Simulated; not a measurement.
Reactions of `[CH3][In]([NH2])[SH]`.

Calculated with an electronic-structure code (gas phase, PBE0-D4/def2-TZVP geometries, no zero-point term in ΔE). CBS: MP2 limit from def2 TZ/QZ plus the TZ coupled-cluster correction, frozen cores. This one scheme is used for every species. def2 core potentials past Kr. For As, Ga, In outer-core shells are correlated without core-valence functions, which leaves a few kJ/mol of doubt a bond. Scalar relativity is left out up to krypton. One conformer a species, not always the lowest.

Q: Order these by ΔE at CCSD(T)/CBS, lowest first. (Estimate.)
A. `[CH3][In]([NH2])[SH]` + NH₃ → `[CH3][In]([NH2])[NH2]` + H₂S
B. `[CH3][In]([NH2])[SH]` + H₂ → `[CH3][InH][SH]` + NH₃
C. `[CH3][In]([NH2])[SH]` + `S[SiH2]CCl` → `[CH3][In]([SH])[SH]` + `N[SiH2]CCl`
D. `[CH3][In]([NH2])[SH]` + `N[Si](N)(O)Cl` → `[CH3][In]([NH2])[NH2]` + `N[Si](O)(S)Cl`
E. `[CH3][In]([NH2])[SH]` + `[GaH2][AsH2]` → `[CH3][InH][SH]` + `[NH2][GaH][AsH2]`
F. `[CH3][In]([NH2])[SH]` + HCl → `[CH3][In]([SH])[Cl]` + NH₃
G. `[CH3][In]([NH2])[SH]` + `SBCl` → `[CH3][In]([NH2])[Cl]` + `SBS`
H. `[CH3][In]([NH2])[SH]` + `[CH3][In]([CH3])[CH3]` → `[CH3][In]([CH3])[NH2]` + `[CH3][In]([CH3])[SH]`

A: F (-116.5 kJ/mol), C (-74.1 kJ/mol), E (-40.3 kJ/mol), G (-28.4 kJ/mol), H (-15.8 kJ/mol), B (-3.5 kJ/mol), A (+87.1 kJ/mol), D (+98.6 kJ/mol).

Largest T1 diagnostic: 0.014, for `SBS`.

Wall times of runs on species here (2 to 13 atoms): PBE0-D4/def2-TZVP relaxation (21 runs), 0.15 to 64 s each; PBE0-D4/def2-TZVP vibrational analysis (21 runs), 0.15 s to 6 min each. They ran on 2 to 4 threads of various AMD EPYC, Arm Neoverse and Intel Xeon processors (where recorded). Some hosts were shared, so the times are rough. The program was a development build.
